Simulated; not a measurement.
Am II, 94 electrons, occupied as [Rn] 5f7 7s1.

Calculated with a radial shooting solver on a logarithmic mesh with Libxc functionals: Dirac Kohn-Sham, BLYP, spin-unpolarised, spherical densities, point nucleus; open shells are shared between the two j in proportion to 2j + 1; speed of light set to 13703.6 atomic units (100 times the physical value, a model run).

Energy parts (eV):
total: -753783.97
kinetic: 753672.59
electron-nucleus: -1787937.18
Hartree: 292991.92
exchange-correlation: -12511.30

Orbitals (lengths in bohr, moments of r in powers of bohr; <r^-3> diverges for s and p1/2; r(max) is where P^2 peaks):
[
 {"orbital": "1s1/2", "occ.": "2", "eigenvalue (eV)": "-107395.1", "r(max)": "0.01057", "<1/r>": "94.44", "<r^-3>": "-"},
 {"orbital": "2s1/2", "occ.": "2", "eigenvalue (eV)": "-18749.23", "r(max)": "0.05713", "<1/r>": "22.43", "<r^-3>": "-"},
 {"orbital": "2p1/2", "occ.": "2", "eigenvalue (eV)": "-18160.85", "r(max)": "0.04419", "<1/r>": "22.47", "<r^-3>": "-"},
 {"orbital": "2p3/2", "occ.": "4", "eigenvalue (eV)": "-18160.53", "r(max)": "0.04419", "<1/r>": "22.47", "<r^-3>": "31110"},
 {"orbital": "3s1/2", "occ.": "2", "eigenvalue (eV)": "-4774.629", "r(max)": "0.1541", "<1/r>": "8.855", "<r^-3>": "-"},
 {"orbital": "3p1/2", "occ.": "2", "eigenvalue (eV)": "-4484.669", "r(max)": "0.1443", "<1/r>": "8.823", "<r^-3>": "-"},
 {"orbital": "3p3/2", "occ.": "4", "eigenvalue (eV)": "-4484.597", "r(max)": "0.1443", "<1/r>": "8.822", "<r^-3>": "7092"},
 {"orbital": "3d3/2", "occ.": "4", "eigenvalue (eV)": "-3942.609", "r(max)": "0.1123", "<1/r>": "8.778", "<r^-3>": "1295"},
 {"orbital": "3d5/2", "occ.": "6", "eigenvalue (eV)": "-3942.589", "r(max)": "0.1123", "<1/r>": "8.778", "<r^-3>": "1295"},
 {"orbital": "4s1/2", "occ.": "2", "eigenvalue (eV)": "-1224.669", "r(max)": "0.3347", "<1/r>": "4.035", "<r^-3>": "-"},
 {"orbital": "4p1/2", "occ.": "2", "eigenvalue (eV)": "-1089.290", "r(max)": "0.3310", "<1/r>": "3.961", "<r^-3>": "-"},
 {"orbital": "4p3/2", "occ.": "4", "eigenvalue (eV)": "-1089.271", "r(max)": "0.3310", "<1/r>": "3.961", "<r^-3>": "1858"},
 {"orbital": "4d3/2", "occ.": "4", "eigenvalue (eV)": "-836.3752", "r(max)": "0.3180", "<1/r>": "3.815", "<r^-3>": "313.0"},
 {"orbital": "4d5/2", "occ.": "6", "eigenvalue (eV)": "-836.3704", "r(max)": "0.3180", "<1/r>": "3.815", "<r^-3>": "313.0"},
 {"orbital": "4f5/2", "occ.": "6", "eigenvalue (eV)": "-484.7074", "r(max)": "0.2681", "<1/r>": "3.591", "<r^-3>": "82.00"},
 {"orbital": "4f7/2", "occ.": "8", "eigenvalue (eV)": "-484.7059", "r(max)": "0.2681", "<1/r>": "3.591", "<r^-3>": "82.00"},
 {"orbital": "5s1/2", "occ.": "2", "eigenvalue (eV)": "-268.6221", "r(max)": "0.6825", "<1/r>": "1.892", "<r^-3>": "-"},
 {"orbital": "5p1/2", "occ.": "2", "eigenvalue (eV)": "-215.1726", "r(max)": "0.7017", "<1/r>": "1.803", "<r^-3>": "-"},
 {"orbital": "5p3/2", "occ.": "4", "eigenvalue (eV)": "-215.1680", "r(max)": "0.7017", "<1/r>": "1.803", "<r^-3>": "455.0"},
 {"orbital": "5d3/2", "occ.": "4", "eigenvalue (eV)": "-121.2570", "r(max)": "0.7492", "<1/r>": "1.601", "<r^-3>": "64.17"},
 {"orbital": "5d5/2", "occ.": "6", "eigenvalue (eV)": "-121.2560", "r(max)": "0.7492", "<1/r>": "1.601", "<r^-3>": "64.17"},
 {"orbital": "5f5/2", "occ.": "3", "eigenvalue (eV)": "-14.6680", "r(max)": "0.9102", "<1/r>": "1.106", "<r^-3>": "8.537"},
 {"orbital": "5f7/2", "occ.": "4", "eigenvalue (eV)": "-14.6678", "r(max)": "0.9102", "<1/r>": "1.106", "<r^-3>": "8.537"},
 {"orbital": "6s1/2", "occ.": "2", "eigenvalue (eV)": "-41.2164", "r(max)": "1.474", "<1/r>": "0.7896", "<r^-3>": "-"},
 {"orbital": "6p1/2", "occ.": "2", "eigenvalue (eV)": "-26.7884", "r(max)": "1.621", "<1/r>": "0.6916", "<r^-3>": "-"},
 {"orbital": "6p3/2", "occ.": "4", "eigenvalue (eV)": "-26.7877", "r(max)": "1.621", "<1/r>": "0.6916", "<r^-3>": "66.49"},
 {"orbital": "7s1/2", "occ.": "1", "eigenvalue (eV)": "-7.6104", "r(max)": "3.809", "<1/r>": "0.2873", "<r^-3>": "-"}
]

The highest occupied level is 7s1/2 at -7.610 eV. The density falls to 0.001 e/bohr^3 at r = 4.69 bohr.

The calculation behind this took 0.27 s (wall time) on one thread (processor not recorded).
